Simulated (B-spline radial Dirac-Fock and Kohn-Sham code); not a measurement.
**Two-hole binding energies of Rn⁷⁺**

System: radon as Rn⁷⁺, configuration [Xe] 4f14 5d10 6s1.

Method: Dirac-Fock ΔSCF + Breit + QED. Computed with a radial atomic solver. U is the two-hole binding energy less the two single-hole energies, the effective repulsion of the holes after relaxation. Each two-hole energy is an average over J within one jj subconfiguration.

| holes | E(a) (eV) | E(b) (eV) | E(ab) (eV) | U (eV) |
| --- | --- | --- | --- | --- |
| 1s⁻² | 98490.9 | 98490.9 | 198776.0 | 1794.2 |
| 1s⁻¹ 2p1/2⁻¹ | 98490.9 | 17428.4 | 116467.3 | 548.0 |
| 1s⁻¹ 3d3/2⁻¹ | 98490.9 | 3112.3 | 101736.7 | 133.5 |
| 2p1/2⁻¹ 2p3/2⁻¹ | 17428.4 | 14709.4 | 32446.0 | 308.2 |
| 2p1/2⁻¹ 3s⁻¹ | 17428.4 | 4580.6 | 22130.8 | 121.9 |
| 2s⁻¹ 3p3/2⁻¹ | 18153.1 | 3634.3 | 21901.4 | 114.0 |
| 2s⁻¹ 3d5/2⁻¹ | 18153.1 | 2984.3 | 21260.7 | 123.2 |
| 2p1/2⁻¹ 3p3/2⁻¹ | 17428.4 | 3634.3 | 21182.9 | 120.2 |
| 2p1/2⁻¹ 3d5/2⁻¹ | 17428.4 | 2984.3 | 20539.5 | 126.8 |
| 2p3/2⁻¹ 3s⁻¹ | 14709.4 | 4580.6 | 19407.8 | 117.9 |
| 2p3/2⁻¹ 3d5/2⁻¹ | 14709.4 | 2984.3 | ? | ? |
| 3d3/2⁻¹ 3d5/2⁻¹ | 3112.3 | 2984.3 | 6194.4 | 97.8 |
| 4d3/2⁻¹ 4d5/2⁻¹ | 662.1 | 632.8 | 1335.1 | 40.3 |
| 5p1/2⁻¹ 5p3/2⁻¹ | 256.9 | 224.0 | 504.0 | 23.1 |

**Question.** Give the missing two-hole energy and U.

**Answer.** E(ab) = 17815.4 eV and U = 121.7 eV.

Run: 87 s of CPU time on 1 thread of Neoverse-N1 (shared host), peak memory 0.59 GiB.
